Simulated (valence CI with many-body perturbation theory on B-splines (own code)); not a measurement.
# Rg⁹⁸⁺: what the settings do

Calculated by valence CI with perturbative core correlation (CI+MBPT): three valence electrons over a frozen Dirac-Fock core [Ne], radial functions for each j: 6 s, 6 p, 5 d, 3 f, 1 g, with the one-electron correlation potential Σ1, the two-electron term Σ2, the three-electron term Σ3, Breit, model QED; selected CI, second order for the rest, scaled by the run's own slope (own B-spline code, finite nucleus).

The last digits are not significant, and no measured levels were compared; by estimate large intervals hold to a few tenths of a per cent, small ones and those within an open d or f shell to about a per cent. The start configuration was taken from a lighter ion of the sequence.

The reference run has the lowest level (3s^2 3p1/2) J=1/2 and an ionisation energy of 19111.6 eV. Its largest variational space holds 2897 state functions.

Levels are named by their leading jj configuration (3d3/2^4 stands for four electrons in 3d with j = 3/2), which in mixed levels can hold well under half, so a name can repeat and another be missing. Letters in brackets count levels of one name in rising energy.

| Level | Reference (eV) | Shift (cm⁻¹) |
| --- | --- | --- |
| (3s 3p1/2^2) J=1/2 | 325.5 | +410 |
| (3s^2 3p3/2) J=3/2 | 2875.9 | -707 |
| (3s 3p1/2 3p3/2) J=3/2 [a] | 3143.5 | -305 |
| (3s 3p1/2 3p3/2) J=5/2 | 3175.4 | -301 |
| (3s 3p1/2 3p3/2) J=3/2 [b] | 3198.9 | -389 |
| (3s 3p1/2 3p3/2) J=1/2 | 3226.6 | -302 |
| (3s^2 3d3/2) J=3/2 | 3282.6 | -478 |
| (3s 3p1/2 3d3/2) J=3/2 [a] | 3492.2 | -144 |
| (3s 3p1/2 3d3/2) J=5/2 | 3527.3 | -161 |
| (3p1/2^2 3p3/2) J=3/2 | 3531.4 | +5.1 |
| (3s 3p1/2 3d3/2) J=1/2 | 3579.7 | -164 |
| (3s 3p1/2 3d3/2) J=3/2 [b] | 3605.7 | -87 |

The ionisation energy moves by -0.24 eV.

**Question.** Which of these changes was made?
A. size limit of the variational space 10000 → 3000; three-electron term on → off
B. shift of the energy in Σ1 (hartree) 0 → -170.017
C. highest l in the core sums 6 → 4
D. scale of Σ1 1 → 2

**Answer.** B. shift of the energy in Σ1 (hartree) 0 → -170.017.

Timing: 5 timed runs behind this needed 4.1 to 5.3 s of wall time each (median 4.8 s), on one thread of AMD EPYC 9R45 (Zen 5). The hosts were shared with other jobs.
